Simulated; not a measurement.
Species: the arsenic ion As2+. Configuration: [Ar] 3d10 4s2 4p1.

Calculated with a radial shooting solver on a logarithmic mesh with Libxc functionals: scalar-relativistic Kohn-Sham, HCTH/407, spin-polarised, spherical densities, finite nucleus; open shells are filled with parallel spins first; Fermi nuclear charge, rms radius 4.0968 fm.

Energy parts (eV):
| part | energy |
|---|---|
| total | -61533.149 |
| kinetic | 62708.903 |
| electron-nucleus | -147664.537 |
| Hartree | 25726.956 |
| exchange-correlation | -2304.472 |

Orbitals (lengths in bohr, moments of r in powers of bohr):
[
 {"orbital": "1s up", "occ.": "1", "eigenvalue (eV)": "-11735.93", "<r>": "0.04553"},
 {"orbital": "1s down", "occ.": "1", "eigenvalue (eV)": "-11735.86", "<r>": "0.04553"},
 {"orbital": "2s up", "occ.": "1", "eigenvalue (eV)": "-1510.617", "<r>": "0.2027"},
 {"orbital": "2s down", "occ.": "1", "eigenvalue (eV)": "-1510.591", "<r>": "0.2027"},
 {"orbital": "2p up", "occ.": "3", "eigenvalue (eV)": "-1328.734", "<r>": "0.1771"},
 {"orbital": "2p down", "occ.": "3", "eigenvalue (eV)": "-1328.677", "<r>": "0.1771"},
 {"orbital": "3s up", "occ.": "1", "eigenvalue (eV)": "-212.9686", "<r>": "0.5976"},
 {"orbital": "3s down", "occ.": "1", "eigenvalue (eV)": "-212.9277", "<r>": "0.5976"},
 {"orbital": "3p up", "occ.": "3", "eigenvalue (eV)": "-156.4576", "<r>": "0.6157"},
 {"orbital": "3p down", "occ.": "3", "eigenvalue (eV)": "-156.4052", "<r>": "0.6155"},
 {"orbital": "3d up", "occ.": "5", "eigenvalue (eV)": "-63.2787", "<r>": "0.6718"},
 {"orbital": "3d down", "occ.": "5", "eigenvalue (eV)": "-63.1560", "<r>": "0.6689"},
 {"orbital": "4s up", "occ.": "1", "eigenvalue (eV)": "-34.2385", "<r>": "1.801"},
 {"orbital": "4s down", "occ.": "1", "eigenvalue (eV)": "-32.7119", "<r>": "1.823"},
 {"orbital": "4p up", "occ.": "1", "eigenvalue (eV)": "-23.3940", "<r>": "2.116"},
 {"orbital": "4p down", "occ.": "0", "eigenvalue (eV)": "-22.1526", "<r>": "2.210"}
]

The highest occupied level is 4p up at -23.394 eV. The spin density at the nucleus is -0.1685 e/bohr^3 (1s -0.1289, 2s 0.0462, 3s 0.0885, 4s -0.1743). The electron density at the nucleus is 3.592e+04 e/bohr^3 (large components only). For comparison, the ionisation energy in NIST's Atomic Spectra Database is 28.35 eV (measured). In exact Kohn-Sham theory the highest level is minus the ionisation energy, but local and semilocal functionals leave it too shallow, through self-interaction and a potential that decays too fast; potentials with the right tail come closer.

Run time: the run behind this took 0.25 s (wall time) on one thread (processor not recorded).
